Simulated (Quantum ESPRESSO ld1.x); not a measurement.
The numbers below are computed, except where a source is named.
All-electron atom: Bk8+ in [Rn] 6d1 7s2 (not the ground configuration). Code: ld1.x of Quantum ESPRESSO 7.5. Model: Dirac Kohn-Sham, revPBE, spin-unpolarised, spherical densities, point nucleus; open shells are shared between the two j in proportion to 2j + 1.

Unscreened Slater integrals over Kohn-Sham orbitals (eV). Large and small components are both included.

integral          value
F0(7s1/2,7s1/2)  11.105
F0(7s1/2,6d5/2)  12.322
G2(7s1/2,6d5/2)  3.4212
F0(7s1/2,6d3/2)  12.413
G2(7s1/2,6d3/2)  3.1263
F0(7s1/2,6p3/2)  12.874
G1(7s1/2,6p3/2)  1.7080
F0(6d5/2,6d5/2)  14.633
F2(6d5/2,6d5/2)  8.0023
F4(6d5/2,6d5/2)  5.5428
F0(6d5/2,6d3/2)  14.821
F2(6d5/2,6d3/2)  8.0950
G2(6d5/2,6d3/2)  8.0707
G4(6d5/2,6d3/2)  5.5910
F0(6d5/2,6p3/2)  15.776
F2(6d5/2,6p3/2)  8.3339
G1(6d5/2,6p3/2)  9.8447
G3(6d5/2,6p3/2)  6.3224
F0(6d3/2,6d3/2)  15.021
F2(6d3/2,6d3/2)  8.2108
F0(6d3/2,6p3/2)  16.037
F2(6d3/2,6p3/2)  8.5686
G1(6d3/2,6p3/2)  10.417
G3(6d3/2,6p3/2)  6.6734
F0(6p3/2,6p3/2)  17.409
F2(6p3/2,6p3/2)  9.5937

The calculation behind this took 1.6 s (wall time) on one thread (processor not recorded).
